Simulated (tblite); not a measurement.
Parent: `[CH3:1][CH2:2][NH:3][SiH2:4][CH2:5][CH3:6]` with C1–C2–N3–Si4 84°, C2–N3–Si4–C5 180°, N3–Si4–C5–C6 -175°, C4H13NSi.

The geometries are computed with GFN2-xTB (gas phase). One conformer each, not checked by frequencies here.

| coordinate of the parent | value |
| --- | --- |
| C1–C2 | 1.527 Å |
| C2–N3 | 1.442 Å |
| N3–Si4 | 1.717 Å |
| Si4–C5 | 1.896 Å |
| C5–C6 | 1.521 Å |
| C1–C2–N3 | 113.3° |
| C2–N3–Si4 | 122.3° |
| N3–Si4–C5 | 106.5° |
| Si4–C5–C6 | 111.5° |

**Question.** How does the shared frame change in `[CH:1]#[C:2][C@H:3]([CH3:4])[SiH2:5][NH:6][CH2:7][CH3:8]` with C2–C3–Si5–N6 -55°, C3–Si5–N6–C7 -179°, Si5–N6–C7–C8 -83°, C6H13NSi? Atoms pair as C1 = C8, C2 = C7, N3 = N6, Si4 = Si5, C5 = C3, C6 = C4 (parent first).

**Answer.** 
```
   parent   relative  value in the relative  change
    C1–C2      C8–C7                1.526 Å  -0.001
    C2–N3      C7–N6                1.442 Å   0.000
   N3–Si4     N6–Si5                1.714 Å  -0.003
   Si4–C5     Si5–C3                1.912 Å  +0.016
    C5–C6      C3–C4                1.527 Å  +0.006
 C1–C2–N3   C8–C7–N6                 113.3°     0.0
C2–N3–Si4  C7–N6–Si5                 123.0°    +0.7
N3–Si4–C5  N6–Si5–C3                 104.7°    -1.8
Si4–C5–C6  Si5–C3–C4                 111.2°    -0.3
```

Of the parent's bonds, Si4–C5 changes most (+0.016 Å). Bonds of the relative outside the shared frame: C1≡C2 1.198, C2–C3 1.443 Å. Point group C1 → C1.

**Question.** How does the shared frame change in `[CH3:1][CH2:2][NH:3][SiH2:4][C@H:5]([CH3:6])[C:7]([CH3:8])=[S:9]` with C1–C2–N3–Si4 -152°, C2–N3–Si4–C5 169°, N3–Si4–C5–C6 170°, Si4–C5–C7–C8 -96°, C6H15NSSi? Atoms pair as C1 = C1, C2 = C2, N3 = N3, Si4 = Si4, C5 = C5, C6 = C6 (parent first).

**Answer.** 
```csv
parent,relative,value in the relative,change
C1–C2,C1–C2,1.523 Å,-0.004
C2–N3,C2–N3,1.448 Å,+0.006
N3–Si4,N3–Si4,1.711 Å,-0.006
Si4–C5,Si4–C5,1.933 Å,+0.037
C5–C6,C5–C6,1.522 Å,+0.001
C1–C2–N3,C1–C2–N3,110.9°,-2.4
C2–N3–Si4,C2–N3–Si4,122.3°,0.0
N3–Si4–C5,N3–Si4–C5,108.1°,+1.6
Si4–C5–C6,Si4–C5–C6,108.0°,-3.5
```

Of the parent's bonds, Si4–C5 changes most (+0.037 Å). Bonds of the relative outside the shared frame: C5–C7 1.468, C7–C8 1.494, C7=S9 1.635 Å. Point group C1 → C1.

Cost: 3 timed runs behind this (GFN2-xTB geometry optimisation; inputs of 19 to 24 atoms) took 0.72 to 3.2 s of wall time each, on one thread of Arm Neoverse N1 or Intel Xeon 6975P-C. The hosts were shared with other jobs, which can slow a run.
